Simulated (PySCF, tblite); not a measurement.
Isomers of C3H10O2S2Si2. Level: GFN2-xTB in tblite, geometry and Hessian alike; calculated harmonic values, unscaled, isolated species. The method is semi-empirical: single wavenumbers can be off by several per cent or more. Modes of hydrogen on silicon can be 10 to 20 % off. One conformer each.

Electronic energies: PBE0/pcSseg-1 single points on the GFN2-xTB geometries (PySCF, gas phase).

```
                 SMILES  electronic energy, lowest = 0 (kJ/mol)
O[Si@@]1(O[SiH3])CSCCS1                                     0.0
  O[Si]1(OC[SiH3])SCCS1                                    81.7
  O[Si]1(CO[SiH3])SCCS1                                   104.3
```

Task: How do GFN2-xTB zero-point energies change the relative energies?

Result: 
```csv
SMILES,ZPE (kJ/mol),of it from modes above 1550 cm⁻¹,electronic (kJ/mol),"with ZPE, lowest = 0 (kJ/mol)",lowest mode (cm⁻¹),rings
O[Si@@]1(O[SiH3])CSCCS1,335.8,170.0,0.0,0.0,45,1
O[Si]1(OC[SiH3])SCCS1,336.8,169.6,81.7,82.7,23,1
O[Si]1(CO[SiH3])SCCS1,336.8,169.3,104.3,105.3,8,1
```

The zero-point energies span 1.0 kJ/mol, from `O[Si@@]1(O[SiH3])CSCCS1` to `O[Si]1(OC[SiH3])SCCS1`. The order is unchanged.

Task: And how do the electronic energies of GFN2-xTB itself compare?

Result: `O[Si@@]1(O[SiH3])CSCCS1` 0.0; `O[Si]1(OC[SiH3])SCCS1` 105.3; `O[Si]1(CO[SiH3])SCCS1` 90.8 kJ/mol, lowest = 0. Against the energies above, taken from the same isomer `O[Si@@]1(O[SiH3])CSCCS1`, the largest difference is 23.6 kJ/mol.

Wall time of the runs with 19 atoms in the input: PBE0/pcSseg-1 NMR shielding in PySCF (3 runs), 38 to 58 s each. They ran on one thread of AMD EPYC 9R45 or Intel Xeon Platinum 8375C. The hosts were shared, so the times are rough.
